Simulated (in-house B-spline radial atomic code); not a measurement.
## The dubnium ion Db⁺: [Rn] 5f14 6d2 7s2

Computed with a B-spline radial code for spherical atoms: Dirac-Kohn-Sham PBE0, spherical fractional occupations, exact exchange averaged over the configuration, Fermi nucleus of rms radius 5.95995 fm.

Z_r = [3n² - l(l+1)]/(2<r>); Z_e = n√(-2ε); the last column is Slater's effective charge. Values are occupation-weighted means over j. An effective charge above Z reflects the relativistic contraction of the inner shells.

| shell | electrons | ε (eV) | <r> (bohr) | Z_r | Z_e | Slater |
| --- | --- | --- | --- | --- | --- | --- |
| 1s | 2 | -161320 | 0.01106 | 135.60 | 108.89 | 104.70 |
| 2s | 2 | -31847 | 0.04547 | 131.96 | 96.76 | 100.85 |
| 2p | 6 | -25856 | 0.04405 | 113.52 | 87.19 | 100.85 |
| 3s | 2 | -8398.5 | 0.1195 | 113.01 | 74.54 | 93.75 |
| 3p | 6 | -6748.1 | 0.1256 | 99.53 | 66.81 | 93.75 |
| 3d | 10 | -5252.2 | 0.1173 | 89.50 | 58.94 | 83.85 |
| 4s | 2 | -2321.9 | 0.257 | 93.40 | 52.25 | 77.25 |
| 4p | 6 | -1774.9 | 0.28 | 82.14 | 45.69 | 77.25 |
| 4d | 10 | -1223.6 | 0.2927 | 71.75 | 37.93 | 65.85 |
| 4f | 14 | -738.15 | 0.281 | 64.06 | 29.46 | 54.45 |
| 5s | 2 | -567.84 | 0.5172 | 72.51 | 32.30 | 47.35 |
| 5p | 6 | -386.48 | 0.5848 | 62.42 | 26.65 | 47.35 |
| 5d | 10 | -196.06 | 0.6772 | 50.95 | 18.98 | 33.85 |
| 6s | 2 | -96.024 | 1.116 | 48.40 | 15.94 | 15.35 |
| 6p | 6 | -50.76 | 1.395 | 37.99 | 11.59 | 15.35 |
| 5f | 14 | -34.848 | 0.8994 | 35.02 | 8.00 | 22.45 |
| 7s | 2 | -14.077 | 2.922 | 25.15 | 7.12 | 4.15 |
| 6d | 2 | -11.932 | 2.28 | 22.37 | 5.62 | 4.65 |

The least bound orbital is 6d5/2 at -11.43 eV, while the most diffuse is 7s1/2 (<r> = 2.922 bohr against 2.34 bohr): energy order and size order differ.

Spin-orbit splittings of the orbital energies (j = l + 1/2 above j = l - 1/2 when positive): 2p 7573 eV, 3p 1807 eV, 3d 332.1 eV, 4p 502.6 eV, 4d 86.45 eV, 4f 24.61 eV, 5p 135.4 eV, 5d 19.88 eV, 6p 23.39 eV, 5f 3.393 eV, 6d 1.252 eV.

For the 1s electron the small component carries 17.5 % of the norm, the zero-frequency Breit interaction raises the level by 823.2 eV, self-energy by 616.8 eV, and vacuum polarisation lowers it by 191.2 eV.

Cost: the run behind this took 5.9 s of wall time on one thread (processor not recorded).
